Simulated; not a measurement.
NbS(OEt)3 (C₆H₁₅NbO₃S). Total charge 0; singlet. Geometry PBE-D4/def2-SVP; atoms count from 1.

Cartesian coordinates in Å:
```
Nb -0.1494 -0.1006 0.2025
S 1.0966 0.8219 -1.3380
O -0.9278 1.2592 1.2570
C -1.0379 2.6412 1.5495
C -1.3822 3.4620 0.3151
H -1.8218 2.7556 2.3321
H -0.0784 2.9912 1.9950
H -1.4518 4.5381 0.5744
H -0.6037 3.3377 -0.4653
H -2.3563 3.1441 -0.1100
O 0.9253 -1.2160 1.2820
C 2.1822 -1.8167 1.5384
C 3.3205 -0.8075 1.4984
H 2.1216 -2.3056 2.5373
H 2.3510 -2.6251 0.7899
H 4.2898 -1.3126 1.6868
H 3.3683 -0.3114 0.5073
H 3.1810 -0.0247 2.2723
O -1.5016 -1.1199 -0.6336
C -2.1344 -1.5302 -1.8330
C -1.1428 -2.0986 -2.8379
H -2.9031 -2.2893 -1.5627
H -2.6752 -0.6589 -2.2692
H -1.6665 -2.3997 -3.7681
H -0.3729 -1.3430 -3.0962
H -0.6303 -2.9913 -2.4241
```

In the def2 sets Nb takes a core potential; there is no spin–orbit coupling. Single mean-field runs in def2-TZVP are fitted with def2-universal-jkfit.

Estimate the Mulliken populations from the PBE0/def2-TZVP orbitals of the program.


| atom | charge (e) | d electrons |
| --- | --- | --- |
| Nb1 | 1.52 | 2.78 |
| S2 | -0.51 | – |
| O3 | -0.57 | – |
| C4 | 0.00 | – |
| C5 | -0.38 | – |
| H6 | 0.11 | – |
| H7 | 0.11 | – |
| H8 | 0.12 | – |
| H9 | 0.15 | – |
| H10 | 0.12 | – |
| O11 | -0.57 | – |
| C12 | 0.00 | – |
| C13 | -0.38 | – |
| H14 | 0.11 | – |
| H15 | 0.11 | – |
| H16 | 0.12 | – |
| H17 | 0.15 | – |
| H18 | 0.12 | – |
| O19 | -0.57 | – |
| C20 | 0.00 | – |
| C21 | -0.38 | – |
| H22 | 0.11 | – |
| H23 | 0.11 | – |
| H24 | 0.12 | – |
| H25 | 0.15 | – |
| H26 | 0.12 | – |
Mulliken values depend strongly on the basis.

And the Mayer bond orders between heavy atoms (over 0.3)?

Nb1–S2 2.11 (2.19 Å); Nb1–O3 0.93 (1.89 Å); Nb1–O11 0.93 (1.89 Å); Nb1–O19 0.93 (1.89 Å); O3–C4 0.93 (1.42 Å); C4–C5 1.02 (1.52 Å); O11–C12 0.93 (1.42 Å); C12–C13 1.02 (1.52 Å); O19–C20 0.93 (1.42 Å); C20–C21 1.02 (1.52 Å).
